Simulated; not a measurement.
Lr3+, configuration [Rn] 5f14 (the NIST ground configuration). Calculated with a radial shooting solver on a logarithmic mesh with Libxc functionals: Dirac Kohn-Sham, AM05, spin-unpolarised, spherical densities, point nucleus.

Normalised radial functions P(r) = r R(r) (large component), r in bohr:

```
   r/bohr * 5d3/2 (the largest magnitude, 1.42, reaches the edge; | marks zero)
  0.00183                             *
 0.002441                             *
 0.003281                             *
 0.004412                             *
 0.005884                             *
 0.007911                             *
  0.01055                             |*
  0.01419                             |*
  0.01907                             | *
  0.02544                             |  *
   0.0342                             |     *
  0.04562                             |       *
  0.06133                             |          *
  0.08245                             |          *
     0.11                             |     *
   0.1479                        *    |
   0.1972               *             |
   0.2651               *             |
   0.3565                             |*
   0.4754                             |                  *
   0.6392                             |                          *
   0.8526                             |                   *
    1.146                             |         *
    1.541                             |  *
    2.055                             *
    2.763                             *
    3.686                             *
    4.955                             *
```

5d3/2: eigenvalue -193.13 eV, 2 radial nodes at r = 0.131, 0.350 bohr, <r> = 0.687 bohr, 90 % of the charge inside 0.997 bohr.

Run time: the calculation behind this took 0.22 s of wall time on one thread of Arm Neoverse V2. The host was shared with other jobs, which can slow a run.
